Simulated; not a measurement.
Input (CCSD(T)/aug-cc-pVDZ):

Input:
```yaml
crystal:
  periodic: [false, false, false]
  atoms:
    - {symbol: F, position_ang: [0.53220193, 0.61564674, -0.07009052]}
    - {symbol: H, position_ang: [0.09619833, 0.17871984, -0.90952633]}
    - {symbol: H, position_ang: [0.26272477, 0.23647941, 0.86225648]}
    - {symbol: F, position_ang: [-0.09754500, -0.26290312, 2.00853203]}
    - {symbol: H, position_ang: [0.23644486, 0.05854649, 2.82773869]}
    - {symbol: F, position_ang: [-0.46809945, -0.39142964, -1.93403716]}
    - {symbol: H, position_ang: [-0.29438533, -0.12557155, -2.82010798]}
basis:
  gaussian:
    orbitals: aug-cc-pVDZ
total_charge: 1
magnetization: {spin_polarized: false}
correlation: {method: ccsd_t, electrons: outside_noble_gas}
output: {forces: true}
```

Output:

```
Functional definition: HF
integrals: 0.14 GiB planned
959 factors; integrals over basis functions are off by at most 7.2e-4 eV
mean field: 0.27 GiB planned
mean field evaluation 1: about -8168.5607 eV, gradient 5.8e1 eV
mean field evaluation 2: about -8168.5606 eV, gradient 5.8e1 eV
mean field evaluation 4: about -8173.3699 eV, gradient 2.0e0 eV
mean field evaluation 8: about -8173.3831 eV, gradient 1.6e-4 eV
mean field evaluation 16: about -8173.3819 eV, gradient 6.7e-1 eV
mean field -8173.38308846 eV, -300.3662883828 hartree, gradient 1.1e-6 eV, S^2 0.000000; 0 other end points of the search recorded, 0 dependent functions left out
3 core orbitals not correlated
reference -8173.38308846 eV, -300.3662883828 hartree; 12, 12 occupied and 90, 90 virtual orbitals, 959 factors
densities: 0.69 GiB planned
second order -18.41195242 eV of doubles, -0.00000000 eV of singles
coupled cluster: 0.48 GiB planned
cycle   1  -18.31600368 eV  change    9.6e-2 eV  update   8.2e-2
cycle   2  -18.64103632 eV  change   -3.3e-1 eV  update   2.0e-2
cycle   3  -18.71880168 eV  change   -7.8e-2 eV  update   9.4e-3
cycle   4  -18.71197323 eV  change    6.8e-3 eV  update   1.3e-3
cycle   5  -18.71114667 eV  change    8.3e-4 eV  update   4.7e-4
cycle   6  -18.71152437 eV  change   -3.8e-4 eV  update   1.4e-4
cycle   7  -18.71149928 eV  change    2.5e-5 eV  update   5.0e-5
cycle   8  -18.71146326 eV  change    3.6e-5 eV  update   1.6e-5
cycle   9  -18.71146458 eV  change   -1.3e-6 eV  update   5.0e-6
perturbative correction -0.38445999 eV, -0.0141286441 hartree
the calculation of the forces begins
Total energy: -8192.47901303 eV, -301.0680506671 hartree
Atom 0 at     0.532202     0.615647    -0.070091 Å, force    -0.050759    -0.058717     0.006685 eV/Å
Atom 1 at     0.096198     0.178720    -0.909526 Å, force     0.117823     0.116072     0.253450 eV/Å
Atom 2 at     0.262725     0.236479     0.862256 Å, force     0.067882     0.098750    -0.277907 eV/Å
Atom 3 at    -0.097545    -0.262903     2.008532 Å, force    -0.041777    -0.065106     0.228643 eV/Å
Atom 4 at     0.236445     0.058546     2.827739 Å, force    -0.016235    -0.009665    -0.119090 eV/Å
Atom 5 at    -0.468099    -0.391430    -1.934037 Å, force    -0.083209    -0.079477    -0.212182 eV/Å
Atom 6 at    -0.294385    -0.125572    -2.820108 Å, force     0.006274    -0.001858     0.120402 eV/Å
Dipole moment:     0.156865     0.181461    -0.020659 e Å
```

It need not be the lowest isomer of its formula.
